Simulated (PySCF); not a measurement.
Predicted microwave data (PBE0-D3(BJ)/def2-SVP geometry optimisation, gas phase in PySCF) for one isomer of C7H5ClF4:

```
Rotational constants : A = 1831, B = 381.6, C = 358.8 MHz
Dipole components    : |μa| = 0.13 D, |μb| = 1.02 D, |μc| = 0.63 D
Inertial defect      : -192.04 u·Å²
κ                    : -0.97
```

**Question.** Which candidate fits, each taken in the one conformer that was computed?
A. `[F:1][C:2]([F:3])=[C:4]([F:5])[C@@H:6]1[CH2:7][C@:8]12[CH2:9][C@@:10]2([F:11])[Cl:12]` with C2–C4–C6–C7 -150°
B. `[CH2:1]=[CH:2][C@:3]([F:4])([Cl:5])[C:6]#[C:7][CH2:8][C:9]([F:10])([F:11])[F:12]` with C1–C2–C3–F4 -1°

**Answer.** A. It is FC(F)=C(F)[C@@H]1C[C@]12C[C@@]2(F)Cl, a near-prolate asymmetric top, point group C1. The candidates at the same level (rigid rotor, commonest isotopes):

| SMILES | A (MHz) | B (MHz) | C (MHz) | μa (D) | μb (D) | μc (D) | Δ (u·Å²) | point group | rotor |
| --- | --- | --- | --- | --- | --- | --- | --- | --- | --- |
| C=C[C@](F)(Cl)C#CCC(F)(F)F | 1508 | 331.1 | 309.5 | 0.68 | 0.27 | 0.39 | -228.77 | C1 | near-prolate asymmetric top |
| FC(F)=C(F)[C@@H]1C[C@]12C[C@@]2(F)Cl | 1831 | 381.6 | 358.8 | 0.13 | 1.02 | 0.63 | -192.04 | C1 | near-prolate asymmetric top |

`C=C[C@](F)(Cl)C#CCC(F)(F)F` has A 18 % too low. No structure here is proved a minimum.

Time and hardware: two timed runs behind this (PBE0-D3(BJ)/def2-SVP geometry optimisation; inputs of 17 atoms) needed 4.7 min of wall time each, on 1 to 2 threads of Intel Xeon at 2.5 GHz (where recorded). Some hosts were shared with other jobs, which can slow a run.
